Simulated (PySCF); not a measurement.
## Tm(NC)3 at several levels of theory

Computed with PySCF 2.14.0 (density fitting, no spin-orbit coupling) at the geometry relaxed with BP86:

```xyz
7
Tm(NC)3 (singlet in the valence; each metal's 4f electrons, 12 of them, lie in its core potential, out of spins and levels)
Tm    0.0000    0.0000    0.0000
N     2.1689    0.0000    0.0000
C     3.3695    0.0000    0.0000
N    -1.0845    1.8783    0.0000
C    -1.6848    2.9181    0.0000
N    -1.0844   -1.8783    0.0000
C    -1.6847   -2.9181    0.0000
```

```tsv
level	basis	state	HOMO (eV)	gap (eV)	charge on Tm1 (e)	population of f-type functions on Tm1 (polarisation alone where 4f lies in the core)	dipole about the centre of mass (D)	largest force component (eV/Å)
BP86	Tm lcecp-1-SVP with ECP58, N def2-SVP, C def2-SVP	singlet	-7.37	3.15	1.19	0.04	0.00	0.01
TPSS	the same	singlet	-7.44	3.39	1.30	0.04	0.00	0.39
BP86	Tm lcecp-1-TZVP with ECP58, N def2-TZVP, C def2-TZVP	singlet	-7.56	3.33	1.77	0.04	0.00	0.94
```

In the lcecp rows the 4f levels are missing from HOMO and gap, and the state counts the valence alone.

Charges are Mulliken's, which hang on the basis. The relaxation used the grid (50, 194), these runs (75, 302) or, all-electron (x2c bases, spin-free X2C Hamiltonian), (99, 590).

Q: A further run in the first row's basis gives HOMO (eV) -8.06, gap (eV) 4.33, charge on Tm1 (e) 1.37, population of f-type functions on Tm1 (polarisation alone where 4f lies in the core) 0.04, dipole about the centre of mass (D) 0.00, largest force component (eV/Å) 0.85. Which level was it?
A. PBE
B. r2SCAN
C. TPSSh

A: C. The others give HOMO -7.24 eV (PBE); -7.66 eV (r2SCAN).

In the first row's basis the gap widens with exact exchange: 2.9 to 3.8 eV for PBE, BP86, TPSS, r2SCAN (none); 4.3 eV for TPSSh (a fixed share).

A frequency check found unstable modes (1, the lowest at -16 cm⁻¹), so the relaxed geometry is a saddle point, or these are noise. An lcecp potential fixes the number of 4f electrons, so in runs with it no electron can move into or out of that shell.

Time and hardware: 6 timed runs behind this (inputs of 7 atoms) took 10 to 33 s of wall time each (median 15 s), on 2 threads of Intel Xeon at 2.7 GHz. The hosts were shared, so the times are rough.
